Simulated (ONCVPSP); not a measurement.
# Scattering properties, ONCV potential for germanium (Ge)

Ge, optimised norm-conserving Vanderbilt (ONCV), made with ONCVPSP 4.0.1 (PBE, fully relativistic). Core [Ar], reference 3d10 4s2 4p2. Waves: 4s: rc 1.55 bohr, ncon 4, nbas 7, qcut 5.3 1/bohr, 2 projectors, debl 2.9 Ha; 4p: rc 2.20 bohr, ncon 5, nbas 10, qcut 4.4 1/bohr, 2 projectors, debl 2.2 Ha; 3d: rc 0.75 bohr, ncon 3, nbas 7, qcut 24.7 1/bohr, 2 projectors, debl 0.8 Ha. Local part: polynomial inside 0.55 bohr (lpopt 2, dvloc0 6 Ha). Core correction: Teter function, fcfact 2.25, rcfact 1.3.

Open shells are filled in proportion to 2j + 1.

In the d channel the program set the typed energies aside and used -1.068, 0.250 Ha (j = l + 1/2; the other j can differ).

The phase is arctan(r·R′/R) of the radial function R(r), unwrapped; energies in Ha, scanned from -3 to 5 Ha. A pole is an energy at which the radial function vanishes at the test radius. The pseudo phase is shifted by a multiple of π to meet the all-electron one at the reference energy, and phase errors are pseudo minus all-electron; the curves can meet again beyond the range given. Levels narrower than the energy grid can be missing from the lists of poles. n/a: not evaluated, since a narrow level or a reset projector energy made the automatic matching unsafe.

| channel | radius (bohr) | reference energy (Ha) | poles, all-electron | poles, pseudo | unbroken range about the reference energy with phases within 0.05 rad | phase error 1 Ha above the reference energy (rad) |
| --- | --- | --- | --- | --- | --- | --- |
| s | 1.58 | -0.43 | 3.32 | 3.32 | the whole range | +0.000 |
| p3/2 | 2.23 | -0.14 | 1.17 | 1.16 | n/a | n/a |
| p1/2 | 2.23 | -0.15 | 1.12 | 1.11, 2.72 | below 2.6 | -0.000 |
| d5/2 | 0.76 | -1.07 | 3.45 | 3.45 | the whole range | -0.000 |
| d3/2 | 0.76 | -1.09 | 3.38 | 3.38 | the whole range | -0.000 |

Note: ghosts flagged at negative energy: s at -119.4 eV; GHOST(+) flagged for p3/2 at 68.5 eV, p1/2 at 73.8 eV. A true bound ghost makes a file unfit for plane-wave use.

Phases in the d3/2 channel:

```json
{"E (Ha)": "-2.98", "all-electron": "-0.380", "pseudo": "-0.380"}
{"E (Ha)": "-2.76", "all-electron": "-0.481", "pseudo": "-0.481"}
{"E (Ha)": "-2.54", "all-electron": "-0.578", "pseudo": "-0.578"}
{"E (Ha)": "-2.32", "all-electron": "-0.669", "pseudo": "-0.669"}
{"E (Ha)": "-2.10", "all-electron": "-0.753", "pseudo": "-0.753"}
{"E (Ha)": "-1.88", "all-electron": "-0.831", "pseudo": "-0.831"}
{"E (Ha)": "-1.66", "all-electron": "-0.901", "pseudo": "-0.901"}
{"E (Ha)": "-1.44", "all-electron": "-0.965", "pseudo": "-0.965"}
{"E (Ha)": "-1.22", "all-electron": "-1.022", "pseudo": "-1.022"}
{"E (Ha)": "-1.00", "all-electron": "-1.075", "pseudo": "-1.075"}
{"E (Ha)": "-0.78", "all-electron": "-1.122", "pseudo": "-1.122"}
{"E (Ha)": "-0.56", "all-electron": "-1.165", "pseudo": "-1.165"}
{"E (Ha)": "-0.34", "all-electron": "-1.204", "pseudo": "-1.204"}
{"E (Ha)": "-0.12", "all-electron": "-1.240", "pseudo": "-1.240"}
{"E (Ha)": "0.10", "all-electron": "-1.273", "pseudo": "-1.273"}
{"E (Ha)": "0.32", "all-electron": "-1.304", "pseudo": "-1.304"}
{"E (Ha)": "0.54", "all-electron": "-1.331", "pseudo": "-1.331"}
{"E (Ha)": "0.76", "all-electron": "-1.357", "pseudo": "-1.357"}
{"E (Ha)": "0.98", "all-electron": "-1.381", "pseudo": "-1.381"}
{"E (Ha)": "1.20", "all-electron": "-1.404", "pseudo": "-1.404"}
{"E (Ha)": "1.42", "all-electron": "-1.425", "pseudo": "-1.425"}
{"E (Ha)": "1.64", "all-electron": "-1.445", "pseudo": "-1.445"}
{"E (Ha)": "1.86", "all-electron": "-1.463", "pseudo": "-1.463"}
{"E (Ha)": "2.08", "all-electron": "-1.481", "pseudo": "-1.481"}
{"E (Ha)": "2.30", "all-electron": "-1.498", "pseudo": "-1.498"}
{"E (Ha)": "2.52", "all-electron": "-1.514", "pseudo": "-1.514"}
{"E (Ha)": "2.74", "all-electron": "-1.529", "pseudo": "-1.529"}
{"E (Ha)": "2.96", "all-electron": "-1.544", "pseudo": "-1.544"}
{"E (Ha)": "3.18", "all-electron": "-1.558", "pseudo": "-1.558"}
{"E (Ha)": "3.40", "all-electron": "-1.572", "pseudo": "-1.572"}
{"E (Ha)": "3.62", "all-electron": "-1.585", "pseudo": "-1.585"}
{"E (Ha)": "3.84", "all-electron": "-1.598", "pseudo": "-1.598"}
{"E (Ha)": "4.06", "all-electron": "-1.611", "pseudo": "-1.611"}
{"E (Ha)": "4.28", "all-electron": "-1.623", "pseudo": "-1.623"}
{"E (Ha)": "4.50", "all-electron": "-1.635", "pseudo": "-1.635"}
{"E (Ha)": "4.72", "all-electron": "-1.647", "pseudo": "-1.647"}
{"E (Ha)": "4.94", "all-electron": "-1.659", "pseudo": "-1.659"}
```

Run time: the ONCVPSP run behind this took 7.3 s of wall time on one thread (processor not recorded).
